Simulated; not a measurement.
Results of a calculation; reference values are marked as such.
Species: Pm25+. Configuration: [Kr] (the NIST ground configuration).

Level of theory: Dirac Kohn-Sham, BLYP, spin-unpolarised, spherical densities, point nucleus (a radial shooting solver on a logarithmic mesh with Libxc functionals).

Energy parts (eV):
| part | energy |
|---|---|
| total | -265082.39 |
| kinetic | 287367.48 |
| electron-nucleus | -619124.47 |
| Hartree | 72152.83 |
| exchange-correlation | -5478.23 |

Orbitals (lengths in bohr, moments of r in powers of bohr; <r^-3> diverges for s and p1/2; r(90%) holds 90 % of the orbital's charge):
orbital  occ.  eigenvalue (eV)  <1/r>  <r^-3>  r(90%)      <r^2>
1s1/2       2        -45785.22  67.44       -  0.0419  0.0007316
2s1/2       2        -8108.883  16.01       -   0.153    0.01148
2p1/2       2        -7722.910  15.98       -   0.136   0.008374
2p3/2       4        -7161.874  14.31    8422   0.144   0.009615
3s1/2       2        -2359.043  5.861       -   0.378    0.07606
3p1/2       2        -2194.943  5.778       -   0.371    0.07101
3p3/2       4        -2079.659  5.358    1784   0.388    0.07792
3d3/2       4        -1797.785  5.234   298.2   0.359    0.06227
3d5/2       6        -1772.527  5.128   268.3   0.364    0.06419
4s1/2       2        -996.6493  2.682       -   0.770     0.3313
4p1/2       2        -930.5980  2.609       -   0.781     0.3372
4p3/2       4        -898.2188  2.477   508.9   0.807     0.3609

The highest occupied level is 4p3/2 at -898.22 eV. Summed over all electrons, <r^2> = 4.100 bohr^2, which gives a Langevin (diamagnetic) susceptibility term of -3.25 x 10^-6 cm^3/mol. For comparison, the ionisation energy in NIST's Atomic Spectra Database is 916 eV (theoretical). In exact Kohn-Sham theory the highest level is minus the ionisation energy, but local and semilocal functionals leave it too shallow, through self-interaction and a potential that decays too fast; potentials with the right tail come closer.

Time and hardware: the run behind this needed 0.09 s (wall time) on one thread (processor not recorded).
